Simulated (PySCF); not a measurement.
PySCF job for H10PSi3, SMILES [SiH3][PH+]([SiH3])[SiH3], charge +1, CAM-B3LYP/def2-TZVP. Geometry optimised at PBE-D3(BJ)/def2-SVP. The isomer is the one that the SMILES or the coordinates give; other isomers of the formula were not compared.

```python
import numpy as np
from pyscf import gto, scf, dft, lo
from pyscf.data import radii
from pyscf.prop.polarizability import rks as pol

mol = gto.M(
    atom='''
    Si   -1.91966976    1.10832185   -0.16165085
    P     0.00000000   -0.00000000    0.49047888
    Si    1.91966976    1.10832185   -0.16165085
    Si    0.00000000   -2.21664370   -0.16165085
    H    -1.78461558    2.48172449    0.41279808
    H    -1.84957800    1.06785436   -1.65481969
    H    -3.04154424    0.30466019    0.41279808
    H    -0.00000000    0.00000001    1.91982313
    H     1.78461558    2.48172448    0.41279808
    H     1.84957801    1.06785436   -1.65481969
    H     3.04154423    0.30466019    0.41279808
    H     1.25692866   -2.78638467    0.41279809
    H    -1.25692867   -2.78638466    0.41279808
    H    -0.00000000   -2.13570872   -1.65481968
    ''',
    basis='def2-TZVP',
    charge=1,
    spin=0,
    symmetry=True,
    max_memory=1600,
    verbose=4,
)
mf = dft.RKS(mol, xc='cam-b3lyp').density_fit(auxbasis='def2-universal-jkfit')
mf.grids.level = 3
mf.conv_tol = 1e-10
mf.max_cycle = 100
mf.kernel()
mf.analyze()

# [left out here: the lines that compute and print the populations, bond orders and multipoles]
```

Program output:

```
[...]
MO #162 (A" #68), energy= 1.9009040006256 occ= 0
MO #163 (A" #69), energy= 1.93705847128875 occ= 0
MO #164 (A' #95), energy= 1.93705932900966 occ= 0
MO #165 (A' #96), energy= 1.95913551893927 occ= 0
MO #166 (A" #70), energy= 1.99156628560875 occ= 0
MO #167 (A' #97), energy= 1.99156693554189 occ= 0
MO #168 (A" #71), energy= 2.05010091819565 occ= 0
MO #169 (A' #98), energy= 2.05010097154617 occ= 0
MO #170 (A" #72), energy= 2.0549414481245 occ= 0
MO #171 (A" #73), energy= 2.06101834030886 occ= 0
MO #172 (A' #99), energy= 2.06101848730877 occ= 0
MO #173 (A' #100), energy= 2.17749891700728 occ= 0
MO #174 (A' #101), energy= 2.18795237815825 occ= 0
MO #175 (A" #74), energy= 2.18795294621234 occ= 0
MO #176 (A" #75), energy= 2.22482771292411 occ= 0
MO #177 (A' #102), energy= 2.22482823579447 occ= 0
MO #178 (A' #103), energy= 2.23587640317771 occ= 0
MO #179 (A" #76), energy= 2.2439852714792 occ= 0
MO #180 (A" #77), energy= 2.29795330614606 occ= 0
MO #181 (A' #104), energy= 2.29795354354172 occ= 0
MO #182 (A' #105), energy= 2.44074475881737 occ= 0
MO #183 (A' #106), energy= 2.46770541311937 occ= 0
MO #184 (A" #78), energy= 2.52803589732303 occ= 0
MO #185 (A' #107), energy= 2.52803723503078 occ= 0
MO #186 (A' #108), energy= 2.68825549415848 occ= 0
MO #187 (A' #109), energy= 2.73164813548025 occ= 0
MO #188 (A" #79), energy= 2.73773793233838 occ= 0
MO #189 (A' #110), energy= 2.73773936470652 occ= 0
MO #190 (A" #80), energy= 2.76003647444339 occ= 0
MO #191 (A" #81), energy= 2.81328196077665 occ= 0
MO #192 (A' #111), energy= 2.81328329983481 occ= 0
MO #193 (A" #82), energy= 6.04013158700483 occ= 0
MO #194 (A' #112), energy= 6.04013249548862 occ= 0
MO #195 (A" #83), energy= 6.04907687537464 occ= 0
MO #196 (A' #113), energy= 6.06526742728571 occ= 0
MO #197 (A" #84), energy= 6.06526743700312 occ= 0
MO #198 (A' #114), energy= 6.08064417571373 occ= 0
MO #199 (A" #85), energy= 6.15178324567539 occ= 0
MO #200 (A' #115), energy= 6.15178353683825 occ= 0
MO #201 (A' #116), energy= 6.20600826009052 occ= 0
MO #202 (A' #117), energy= 7.27918867078489 occ= 0
MO #203 (A" #86), energy= 7.42947470306535 occ= 0
MO #204 (A' #118), energy= 7.42947988142854 occ= 0
MO #205 (A' #119), energy= 10.4124605639723 occ= 0
MO #206 (A" #87), energy= 10.5562414394564 occ= 0
MO #207 (A' #120), energy= 10.5562420998394 occ= 0
MO #208 (A' #121), energy= 13.8748695416449 occ= 0
 ** Mulliken pop on meta-lowdin orthogonal AOs  **
 ** Mulliken pop  **
pop of  0 Si 1s           1.99999
pop of  0 Si 2s           1.99963
pop of  0 Si 3s           1.11240
pop of  0 Si 4s           0.00369
pop of  0 Si 5s           0.00021
pop of  0 Si 2px          1.99983
pop of  0 Si 2py          1.99984
pop of  0 Si 2pz          1.99984
pop of  0 Si 3px          0.70477
pop of  0 Si 3py          0.82249
pop of  0 Si 3pz          0.84940
pop of  0 Si 4px          0.01063
pop of  0 Si 4py          0.01135
pop of  0 Si 4pz          0.01269
pop of  0 Si 5px          0.00034
pop of  0 Si 5py          0.00039
pop of  0 Si 5pz          0.00028
pop of  0 Si 6px          0.00004
pop of  0 Si 6py          0.00005
pop of  0 Si 6pz          0.00005
pop of  0 Si 3dxy         0.00841
pop of  0 Si 3dyz         0.00639
pop of  0 Si 3dz^2        0.00968
pop of  0 Si 3dxz         0.00419
pop of  0 Si 3dx2-y2      0.00432
pop of  0 Si 4dxy         0.00145
pop of  0 Si 4dyz         0.00078
pop of  0 Si 4dz^2        0.00218
pop of  0 Si 4dxz         0.00097
pop of  0 Si 4dx2-y2      0.00215
pop of  0 Si 4f-3         0.00111
pop of  0 Si 4f-2         0.00008
pop of  0 Si 4f-1         0.00002
pop of  0 Si 4f+0         0.00153
pop of  0 Si 4f+1         0.00004
pop of  0 Si 4f+2         0.00007
pop of  0 Si 4f+3         0.00005
pop of  1 P 1s            1.99996
pop of  1 P 2s            1.99741
pop of  1 P 3s            1.42683
pop of  1 P 4s            0.00168
pop of  1 P 5s            0.00024
pop of  1 P 2px           1.99982
pop of  1 P 2py           1.99982
pop of  1 P 2pz           1.99981
pop of  1 P 3px           1.23184
pop of  1 P 3py           1.23184
pop of  1 P 3pz           1.05627
pop of  1 P 4px           0.00353
pop of  1 P 4py           0.00353
pop of  1 P 4pz           0.00565
pop of  1 P 5px           0.00064
pop of  1 P 5py           0.00064
pop of  1 P 5pz           0.00030
pop of  1 P 6px           0.00028
pop of  1 P 6py           0.00028
pop of  1 P 6pz           0.00018
pop of  1 P 3dxy          0.00645
pop of  1 P 3dyz          0.00365
pop of  1 P 3dz^2         0.01199
pop of  1 P 3dxz          0.00365
pop of  1 P 3dx2-y2       0.00645
pop of  1 P 4dxy          0.00041
pop of  1 P 4dyz          0.00019
pop of  1 P 4dz^2         0.00191
pop of  1 P 4dxz          0.00019
pop of  1 P 4dx2-y2       0.00041
pop of  1 P 4f-3          0.00117
pop of  1 P 4f-2          0.00006
pop of  1 P 4f-1          0.00021
pop of  1 P 4f+0          0.00143
pop of  1 P 4f+1          0.00021
pop of  1 P 4f+2          0.00006
pop of  1 P 4f+3          0.00001
pop of  2 Si 1s           1.99999
pop of  2 Si 2s           1.99963
pop of  2 Si 3s           1.11240
pop of  2 Si 4s           0.00369
pop of  2 Si 5s           0.00021
pop of  2 Si 2px          1.99983
pop of  2 Si 2py          1.99984
pop of  2 Si 2pz          1.99984
pop of  2 Si 3px          0.70478
pop of  2 Si 3py          0.82249
pop of  2 Si 3pz          0.84940
pop of  2 Si 4px          0.01063
pop of  2 Si 4py          0.01135
pop of  2 Si 4pz          0.01269
pop of  2 Si 5px          0.00034
pop of  2 Si 5py          0.00039
pop of  2 Si 5pz          0.00028
pop of  2 Si 6px          0.00004
pop of  2 Si 6py          0.00005
pop of  2 Si 6pz          0.00005
pop of  2 Si 3dxy         0.00841
pop of  2 Si 3dyz         0.00639
pop of  2 Si 3dz^2        0.00968
pop of  2 Si 3dxz         0.00419
pop of  2 Si 3dx2-y2      0.00432
pop of  2 Si 4dxy         0.00145
pop of  2 Si 4dyz         0.00078
pop of  2 Si 4dz^2        0.00218
pop of  2 Si 4dxz         0.00097
pop of  2 Si 4dx2-y2      0.00215
pop of  2 Si 4f-3         0.00111
pop of  2 Si 4f-2         0.00008
pop of  2 Si 4f-1         0.00002
pop of  2 Si 4f+0         0.00153
pop of  2 Si 4f+1         0.00004
pop of  2 Si 4f+2         0.00007
pop of  2 Si 4f+3         0.00005
pop of  3 Si 1s           1.99999
pop of  3 Si 2s           1.99963
pop of  3 Si 3s           1.11240
pop of  3 Si 4s           0.00369
pop of  3 Si 5s           0.00021
pop of  3 Si 2px          1.99985
pop of  3 Si 2py          1.99982
pop of  3 Si 2pz          1.99984
pop of  3 Si 3px          0.88134
pop of  3 Si 3py          0.64592
pop of  3 Si 3pz          0.84940
pop of  3 Si 4px          0.01171
pop of  3 Si 4py          0.01027
pop of  3 Si 4pz          0.01269
pop of  3 Si 5px          0.00042
pop of  3 Si 5py          0.00031
pop of  3 Si 5pz          0.00028
pop of  3 Si 6px          0.00006
pop of  3 Si 6py          0.00003
pop of  3 Si 6pz          0.00005
pop of  3 Si 3dxy         0.00227
pop of  3 Si 3dyz         0.00310
pop of  3 Si 3dz^2        0.00968
pop of  3 Si 3dxz         0.00748
pop of  3 Si 3dx2-y2      0.01046
pop of  3 Si 4dxy         0.00249
pop of  3 Si 4dyz         0.00106
pop of  3 Si 4dz^2        0.00218
pop of  3 Si 4dxz         0.00068
pop of  3 Si 4dx2-y2      0.00110
pop of  3 Si 4f-3         0.00111
pop of  3 Si 4f-2         0.00007
pop of  3 Si 4f-1         0.00006
pop of  3 Si 4f+0         0.00153
pop of  3 Si 4f+1         0.00001
pop of  3 Si 4f+2         0.00008
pop of  3 Si 4f+3         0.00005
pop of  4 H 1s            1.02752
pop of  4 H 2s            0.00469
pop of  4 H 3s            0.00038
pop of  4 H 2px           0.00006
pop of  4 H 2py           0.00385
pop of  4 H 2pz           0.00069
pop of  5 H 1s            1.03463
pop of  5 H 2s            0.00429
pop of  5 H 3s            0.00046
pop of  5 H 2px           0.00003
pop of  5 H 2py           0.00007
pop of  5 H 2pz           0.00457
pop of  6 H 1s            1.02752
pop of  6 H 2s            0.00469
pop of  6 H 3s            0.00038
pop of  6 H 2px           0.00269
pop of  6 H 2py           0.00121
pop of  6 H 2pz           0.00069
pop of  7 H 1s            0.91998
pop of  7 H 2s            0.00652
pop of  7 H 3s            0.00107
pop of  7 H 2px           0.00002
pop of  7 H 2py           0.00002
pop of  7 H 2pz           0.00416
pop of  8 H 1s            1.02752
pop of  8 H 2s            0.00469
pop of  8 H 3s            0.00038
pop of  8 H 2px           0.00006
pop of  8 H 2py           0.00385
pop of  8 H 2pz           0.00069
pop of  9 H 1s            1.03463
pop of  9 H 2s            0.00429
pop of  9 H 3s            0.00046
pop of  9 H 2px           0.00003
pop of  9 H 2py           0.00007
pop of  9 H 2pz           0.00457
pop of  10 H 1s           1.02752
pop of  10 H 2s           0.00469
pop of  10 H 3s           0.00038
pop of  10 H 2px          0.00269
pop of  10 H 2py          0.00121
pop of  10 H 2pz          0.00069
pop of  11 H 1s           1.02752
pop of  11 H 2s           0.00469
pop of  11 H 3s           0.00038
pop of  11 H 2px          0.00310
pop of  11 H 2py          0.00080
pop of  11 H 2pz          0.00069
pop of  12 H 1s           1.02752
pop of  12 H 2s           0.00469
pop of  12 H 3s           0.00038
pop of  12 H 2px          0.00310
pop of  12 H 2py          0.00080
pop of  12 H 2pz          0.00069
pop of  13 H 1s           1.03463
pop of  13 H 2s           0.00429
pop of  13 H 3s           0.00046
pop of  13 H 2px          0.00009
pop of  13 H 2py          0.00001
pop of  13 H 2pz          0.00457
 [note: PySCF takes these on meta-Lowdin orbitals]
 ** Mulliken atomic charges  **
charge of    0Si =      0.42868
charge of    1P =      0.00099
charge of    2Si =      0.42868
charge of    3Si =      0.42868
charge of    4H =     -0.03718
charge of    5H =     -0.04405
charge of    6H =     -0.03718
charge of    7H =      0.06822
charge of    8H =     -0.03718
charge of    9H =     -0.04405
charge of   10H =     -0.03718
charge of   11H =     -0.03718
charge of   12H =     -0.03718
charge of   13H =     -0.04405

WARN: System has nonzero charge 1; the dipole moment is origin-dependent.
Location of origin: [0. 0. 0.]

Dipole moment(X, Y, Z, Debye): -0.00002, -0.00001,  0.41557
Mulliken charges [ 0.1821 -0.0932  0.1821  0.1821  0.0464  0.0411  0.0464  0.1451  0.0464
  0.0411  0.0464  0.0464  0.0464  0.0411] spin [0. 0. 0. 0. 0. 0. 0. 0. 0. 0. 0. 0. 0. 0.]
lowdin charges [ 0.2052  0.3906  0.2052  0.2052 -0.008  -0.0091 -0.008   0.0689 -0.008
 -0.0091 -0.008  -0.008  -0.008  -0.0091] spin [0. 0. 0. 0. 0. 0. 0. 0. 0. 0. 0. 0. 0. 0.]
meta_lowdin charges [ 0.4287  0.001   0.4287  0.4287 -0.0372 -0.044  -0.0372  0.0682 -0.0372
 -0.044  -0.0372 -0.0372 -0.0372 -0.044 ] spin [0. 0. 0. 0. 0. 0. 0. 0. 0. 0. 0. 0. 0. 0.]
IAO charges [ 0.5214  0.0181  0.5214  0.5214 -0.0671 -0.0752 -0.0671  0.0457 -0.0671
 -0.0752 -0.0671 -0.0671 -0.0671 -0.0752] spin [0. 0. 0. 0. 0. 0. 0. 0. 0. 0. 0. 0. 0. 0.]
bond order Si1-P2: Mayer 0.880, Wiberg (Lowdin) 1.107
bond order P2-Si3: Mayer 0.880, Wiberg (Lowdin) 1.107
bond order P2-Si4: Mayer 0.880, Wiberg (Lowdin) 1.107
bond order Si1-H5: Mayer 0.949, Wiberg (Lowdin) 0.965
bond order Si1-H6: Mayer 0.945, Wiberg (Lowdin) 0.965
bond order Si1-H7: Mayer 0.949, Wiberg (Lowdin) 0.965
bond order P2-H8: Mayer 0.913, Wiberg (Lowdin) 0.903
bond order Si3-H9: Mayer 0.949, Wiberg (Lowdin) 0.965
bond order Si3-H10: Mayer 0.945, Wiberg (Lowdin) 0.965
bond order Si3-H11: Mayer 0.949, Wiberg (Lowdin) 0.965
bond order Si4-H12: Mayer 0.949, Wiberg (Lowdin) 0.965
bond order Si4-H13: Mayer 0.949, Wiberg (Lowdin) 0.965
bond order Si4-H14: Mayer 0.945, Wiberg (Lowdin) 0.965
dipole / D [-0.     -0.      0.4156] traceless quadrupole (Buckingham) / D A [[  5.1553   0.       0.    ]
 [  0.       5.1553   0.    ]
 [  0.       0.     -10.3107]]
ESP charges [ 0.3386 -0.2929  0.3386  0.3483  0.0084  0.005   0.0083  0.2105  0.0084
  0.005   0.0083  0.0056  0.0056  0.0025]
Isotropic polarizability 104.800362733
Polarizability anisotropy 26.7458892467
```

The calculation finished and met its thresholds.
